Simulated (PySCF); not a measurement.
Which determinant of AtF⁺ lies lowest?

Unrestricted PBE0; basis At def2-SVP with ECP60, F def2-SVP; scalar-relativistic core potentials; PySCF 2.14. Outer shells of the fragments: At+ 5d10 6s2 6p4; F 2s2 2p5.

Followed along the bond (rough minima from three points):

```json
{"2Ms+1": "2", "unpaired": "π ↑", "⟨S²⟩ at the start": "0.75", "R at minimum (Å)": "1.98", "Te (eV)": "0.00"}
{"2Ms+1": "4", "unpaired": "σ ↑, π ↑↑", "⟨S²⟩ at the start": "3.76", "R at minimum (Å)": "2.18", "Te (eV)": "1.27"}
{"2Ms+1": "2", "unpaired": "σ ↓, π ↑↑", "⟨S²⟩ at the start": "1.76", "R at minimum (Å)": "2.20", "Te (eV)": "1.87"}
```

Solutions found at the starting distance of 2.140 Å, counted from the lowest of them; the search is not exhaustive and high or unbound solutions are not listed, so other states can lie among these:

```csv
2Ms+1,unpaired,term,E (eV),⟨S²⟩,⟨Lz²⟩,μ (D)
2,π ↑,²Π,0.00,0.75,1.00,-2.77
4,"σ ↑, π ↑↑",⁴Σ⁻,0.99,3.76,0.00,-2.43
2,"σ ↓, π ↑↑",mixed,1.61,1.76,0.00,-2.33
2,"σ ↑, π ↑↓",mixed,1.64,1.76,2.01,-2.29
2,σ ↑,mixed,2.59,0.75,2.00,-2.11
4,"σ ↑, π ↑↑",mixed,3.24,3.75,2.01,1.26
4,"σ ↑↑, π ↑",⁴Π,4.02,3.75,1.00,0.41
2,π ↑,²Π,5.07,0.75,1.04,-1.63
```

A term symbol is given only where ⟨S²⟩ and ⟨Lz²⟩ are close to those of a pure state; real π, δ and φ orbitals otherwise mix terms. A positive dipole points towards F; it is taken about the centre of mass and depends on that origin.

Question: Compare the gap between the two lowest followed solutions at the starting distance with the gap between their minima.

Answer: At PBE0 the second solution (quartet, unpaired electrons σ ↑, π ↑↑) lies +0.99 eV from the first (doublet, unpaired electrons π ↑) at 2.140 Å and +1.27 eV at the minima; the two curves relax by different amounts, since their minima lie near 2.18 and 1.98 Å.

These are scalar-relativistic numbers at best; spin–orbit coupling would shift them, the dissociation energy most. Counting both spins, an empty level lies below a filled one in some of these solutions, because spin and occupation are held.

Time and hardware: the PySCF run behind this (2 atoms in its input) needed 7.1 s on one thread of Arm Neoverse V1. The host was shared with other jobs.
